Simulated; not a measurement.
# Redistribution: C3H7I + C2H4I2 → C3H6I2 + C2H5I

Species: C3H7I (1-iodopropane) `CCCI`, singlet; C2H4I2 (1,2-diiodoethane) `ICCI`, singlet; C3H6I2 (1,2-diiodopropane) `CC(I)CI`, singlet; C2H5I (iodoethane) `CCI`, singlet. The partners trade H for I; both sit on C, so the bond types are kept.

Shapes, held fixed at every level: PBE0-D4/def2-TZVP. Flexible molecules stand in one conformer, not always the lowest. Programs: an electronic-structure code. Electronic energies: no zero-point or thermal term.

```
              level                    kind  ΔE (kJ/mol)  less CCSD(T)/def2-TZVPP
B3LYP-D4/def2-TZVPP           global hybrid         -6.5                     +1.1
 PBE0-D4/def2-TZVPP           global hybrid         -6.1                     +1.5
 wB97M-V/def2-TZVPP  range-separated hybrid         -6.3                     +1.3
 wB97X-V/def2-TZVPP  range-separated hybrid         -5.4                     +2.2
  B2PLYP/def2-TZVPP           double hybrid         -5.4                     +2.2
     MP2/def2-TZVPP     perturbation theory        -10.8                     -3.2
    CCSD/def2-TZVPP   coupled cluster or CI         -5.8                     +1.8
 CCSD(T)/def2-TZVPP   coupled cluster or CI         -7.6                      0.0
```

The highest level, CCSD(T)/def2-TZVPP, gives ΔE = -7.6 kJ/mol; the levels span -10.8 to -5.4. The column of differences is taken from that level and isn't an error. No measured value is set beside it here. For atoms past krypton def2 sets carry core potentials with scalar relativity. Correlated rows may include outer-core shells of I, which these sets cover unevenly.

Timing: 28 timed runs behind this (inputs of 8 to 11 atoms) took 1.5 s to 3 min of wall time each (median 6.5 s), on 1 to 4 threads of various AMD EPYC, Arm Neoverse and Intel Xeon processors, plus one NVIDIA H100 GPU for 7 of the runs. The hosts and some GPUs were shared, and the program was a development build.
